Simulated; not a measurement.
## What each rung costs, and what it gives

Saddle point of CH₈BFO, singlet (CH₅B ([BH2][CH3]) + H₂O + HF → BH₃O ([BH2][OH]) + CH₄ + HF; bonds formed: C2–H7, H5–F8; dative contacts that become bonds: B1–O6; bonds broken: B1–C2, H5–O6, H7–F8), PBE0-D4/def2-TZVP structure:

```
12
angstrom
B -0.7033 -0.4765 0.1953
C 0.8596 -0.6274 -0.6442
H -1.5572 -0.1773 -0.6004
H -0.8063 -1.5629 0.6945
H -0.1340 1.4399 0.7098
O -0.6040 0.5900 1.3055
H 0.5087 0.6004 -0.5072
F 0.4741 1.8788 -0.2227
H 1.4271 -0.0530 -1.3968
H 0.4374 -1.4352 -1.2402
H 1.5805 -0.9908 0.0832
H -1.4827 0.8139 1.6233
```

Barriers are electronic and count from the start structure reached by relaxing down the imaginary mode.

Program: an electronic-structure code. Basis: as named in each row. Cores are frozen in the correlated methods. B3LYP uses VWN-RPA correlation. Extrapolation: Hartree–Fock as exp(−7.88 √X), correlation as X^−2.97.

Times are rough, for one single point on 4 threads of a shared host (Intel Xeon).

The estimate by CCSD(T) at an estimated basis limit (MP2 extrapolated from triple and quadruple zeta, plus CCSD(T) − MP2 in triple zeta) is 103.5 kJ/mol.

```tsv
method	basis	time (s)	barrier (kJ/mol)	method less estimate
HF	STO-3G	under 1	244.1	140.6
PBE-D4	STO-3G	1	34.6	-68.9
SPW92	def2-SVP	1	17.6	-85.9
B3LYP-D4	6-31G	2	74.3	-29.2
PBE-D4	def2-SVP	2	52.4	-51.2
PBE0-D4	def2-SVP	2	72.7	-30.8
SPW92	def2-TZVPP	3	32.2	-71.3
BLYP-D4	def2-TZVPP	4	81.3	-22.2
PBE-D4	def2-TZVPP	4	65.3	-38.2
B3LYP-D4	def2-TZVPP	5	93.1	-10.4
wB97M-V	def2-SVP	6	84.7	-18.9
PBE0-D4	def2-TZVPP	6	82.6	-21.0
r2SCAN-D4	def2-TZVPP	6	74.5	-29.0
BHLYP-D4	def2-TZVPP	6	114.1	10.6
CAM-B3LYP-D4	def2-TZVPP	6	92.2	-11.3
r2SCAN0-D4	def2-TZVPP	7	87.6	-16.0
RPA on PBE	def2-TZVPP	8	102.2	-1.3
CCSD(T)	def2-SVP	9	107.8	4.2
B2PLYP	def2-TZVPP	11	97.6	-5.9
B97M-V	def2-TZVPP	12	101.9	-1.6
wB97X-V	def2-TZVPP	12	95.2	-8.3
PBE-QIDH	def2-TZVPP	12	94.2	-9.3
wB97M-V	def2-TZVPP	13	96.1	-7.4
MP2	def2-QZVPP	47	94.3	-9.2
CCSD(T)	def2-TZVPP	140	104.7	1.2
```

All methods are single points on the PBE0-D4 structures.

The T1 diagnostic stays at or below 0.011.

Labels in which every atom is bracketed show which atoms are joined, not bond orders.
